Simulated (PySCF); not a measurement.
## What binds to isothiocyanic acid, and how strongly

Gas-phase complexes of isothiocyanic acid, each in one structure from a short search with a few starts, optimised by PBE0-D3(BJ)/def2-SVPD; other ways of binding may lie lower. Energies in kcal/mol, wB97M-D3(BJ)/def2-TZVPD, counterpoise-corrected (PySCF): interaction is complex less parts frozen as they stand in it, binding adds what it costs to deform them. Contacts are written partner···isothiocyanic acid; electrostatic, Pauli and orbital are terms of the uncorrected same energy, whose rest is dispersion or correlation.

Frequency runs check all these structures; these show no clear imaginary mode.

**Question.** Order these partners of isothiocyanic acid by binding energy, strongest first: acetylene, phosphonium, thioformaldehyde, silane, hydrogen bromide.

**Answer.** phosphonium (-12.3), thioformaldehyde (-5.2), acetylene (-3.5), hydrogen bromide (-2.3), silane (-1.7).
```tsv
partner	contact	distance (Å)	binding	interaction	electrostatic	Pauli	orbital
phosphonium	P···S	3.15	-12.3	-13.7	-12.3	11.5	-11.1
thioformaldehyde	S···H	2.26	-5.2	-5.7	-8.6	11.1	-6.5
acetylene	C···H	2.35	-3.5	-3.9	-5.0	5.1	-3.0
hydrogen bromide	H···N	1.95	-2.3	-2.6	-7.0	11.4	-5.9
silane	Si···N	3.36	-1.7	-1.7	-1.7	2.1	-0.7
```

Cost: 10 timed runs behind this (inputs of 6 to 9 atoms) took 27 s to 7.1 min of wall time each (median 2.1 min), on one thread of various AMD EPYC and Arm Neoverse processors. The hosts were shared with other jobs, which can slow a run.
